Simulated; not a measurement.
Values are calculated unless marked as measured or tabulated.
Al, 13 electrons, occupied as [Ne] 3s2 3p1.

Level of theory: Dirac Kohn-Sham, PBE, spin-unpolarised, spherical densities, finite nucleus; open shells fill j = l - 1/2 first; Fermi nuclear charge, rms radius 3.061 fm (a radial shooting solver on a logarithmic mesh with Libxc functionals).

Energy parts (eV):
| part | energy |
|---|---|
| total | -6603.800 |
| kinetic | 6618.230 |
| electron-nucleus | -15795.435 |
| Hartree | 3075.012 |
| exchange-correlation | -501.607 |

Orbitals (lengths in bohr, moments of r in powers of bohr; r(90%) holds 90 % of the orbital's charge):
orbital	occ.	eigenvalue (eV)	r(90%)	<r^2>	<1/r>	small-component weight
1s1/2	2	-1511.032	0.215	0.01946	12.63	2.11e-03
2s1/2	2	-108.1457	0.991	0.4700	2.341	2.86e-04
2p1/2	2	-69.9176	1.02	0.4610	2.216	2.64e-04
2p3/2	4	-69.4763	1.02	0.4643	2.206	2.63e-04
3s1/2	2	-7.7466	3.90	7.556	0.5291	2.89e-05
3p1/2	1	-2.7182	5.51	14.31	0.3896	1.70e-05
3p3/2	0	-2.7019	5.52	14.39	0.3884	1.69e-05

The highest occupied level is 3p1/2 at -2.718 eV. The density falls to 0.001 e/bohr^3 at r = 4.54 bohr. For comparison, the ionisation energy in NIST's Atomic Spectra Database is 5.986 eV (measured). In exact Kohn-Sham theory the highest level is minus the ionisation energy, but local and semilocal functionals leave it too shallow, through self-interaction and a potential that decays too fast; potentials with the right tail come closer. Summed over all electrons, <r^2> = 33.18 bohr^2, which gives a Langevin (diamagnetic) susceptibility term of -26.3 x 10^-6 cm^3/mol.

Beside tabulated values, note that spin-unpolarised runs miss the spin-polarisation part of the exchange energy of open shells.

Time and hardware: the run behind this took 0.1 s (wall time) on one thread (processor not recorded).
